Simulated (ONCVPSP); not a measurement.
# Pseudopotential generation for U (Z = 92): ONCV, LDA (Perdew-Wang 92), non-relativistic.

```json
{"Element": "uranium", "Generator": "ONCVPSP 4.0.1", "Type": "optimised norm-conserving Vanderbilt (ONCV)", "Functional": "LDA (Perdew-Wang 92)", "Relativity": "non-relativistic", "Frozen core": "[Xe] 4f14 5d10", "Valence charge": "14", "Reference configuration": "5f3 6s2 6p6 6d1 7s2", "Partial waves": "6s+7s: rc 3.10 bohr, ncon 4, nbas 7, qcut 3.6 1/bohr, 2 projectors; 6p: rc 1.90 bohr, ncon 4, nbas 8, qcut 4 1/bohr, 2 projectors, debl 0.9 Ha; 6d: rc 3.20 bohr, ncon 4, nbas 9, qcut 4 1/bohr, 3 projectors, debl 2 Ha; 5f: rc 1.35 bohr, ncon 3, nbas 8, qcut 11.2 1/bohr, 2 projectors, debl 0.8 Ha", "Local potential": "polynomial inside 1.25 bohr (lpopt 4, dvloc0 4 Ha)", "Core correction": "Teter function, fcfact 2, rcfact 1.8"}
```

All-electron outer shells of the reference configuration (LDA (PZ), non-relativistic, ld1.x):

```
shell  level (eV)  outermost node (bohr)  outermost maximum (bohr)
   5d     -105.20                   0.43                      0.80
   6s      -36.07                   0.88                      1.53
   6p      -22.38                   0.93                      1.70
   5f       -9.96                   0.43                      1.00
   6d       -3.90                   1.06                      2.29
   7s       -3.57                   2.01                      4.02
```

Task: Does the generator finish with these settings?

Result: Yes, a potential is produced and its reference levels are reproduced.

Task: Estimate the cutoffs (Ha) at which the residual kinetic energy of the hardest occupied pseudo-wave falls to 1 and 0.1 mHa per electron.

Result: 50 Ha and 56 Ha.

Task: What does a ghost test show?

Result: Ghosts flagged at negative energy: s at -14.1 eV; GHOST(+) flagged for p at 101.6 eV, d at 191.4 eV. A true bound ghost makes a file unfit for plane-wave use.

Task: Which valence shell sets the plane-wave cutoff?

Result: 5f: 50 Ha for 1 mHa per electron, against 34 Ha for 6p.

Task: Tests: 5f3 6s2 6p6 6d1 7s1; 5f3 6s2 6p6 6d1 7s0; 5f3 6s2 6p6 6d0 7s0; 5f2 6s2 6p6 6d1 7s2. Which has the largest error in its energy relative to the reference configuration, and how large is it?

Result: 5f3 6s2 6p6 6d0 7s0, with -29 meV (all-electron minus pseudo) on +35.58 eV.

Run time: the ONCVPSP run behind this took 5.2 s of wall time on one thread (processor not recorded).
